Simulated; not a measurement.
Total energies of Cr octamethylporphyrin (C28H28CrN4) from the program at PBE0-D4/def2-SVP, gas phase (1 Eh = 27.2114 eV = 2625.5 kJ/mol). The reference geometry is relaxed at r2SCAN-D4/def2-SVP.

```tsv
state	geometry	energy (Eh)
charge 0 quintet	reference	-2344.83841
charge 1 sextet	reference	-2344.60942
free C atom (triplet)	–	-37.76066
free N atom (quartet)	–	-54.47898
free H atom (doublet)	–	-0.50029
free Cr atom (septet)	–	-1044.07970
```

Single mean-field runs in def2-SVP are fitted with def2-universal-jkfit.

Other spin states of the ions weren't run at this level and may lie lower.

(1) Work out the vertical ionisation energy to the sextet.

(2) What is the binding energy per atom against free atoms?

(1) E(charge 1 sextet) − E(charge 0 quintet) = -2344.60942 − (-2344.83841) = 0.22899 Eh = 6.23 eV. For comparison, −ε of the highest occupied level of the spin that leaves is 5.11 eV at this level, 1.12 eV less.

(2) Atoms: 28 × (-37.76066) + 4 × (-54.47898) + 28 × (-0.50029) + 1 × (-1044.07970) = -2333.30222 Eh. Binding: -2333.30222 − (-2344.83841) = 11.53619 Eh = 313.92 eV, or 5.15 eV for each of 61 atoms (no zero-point energy, no counterpoise term).

 The triplet lies 1.32 eV above the quintet at this level but is left out (at the level of its geometry, ⟨S²⟩ 3.01, where a pure state has 2.00).

Run times: of two timed runs behind this (PBE0-D4/def2-SVP single point; inputs of 61 atoms), the shorter took 7.5 s of wall time and the longer 13 s, on one NVIDIA H100 GPU, with 2 threads of AMD EPYC 7R13. The hosts and some GPUs were shared with other jobs. The program was a development build.
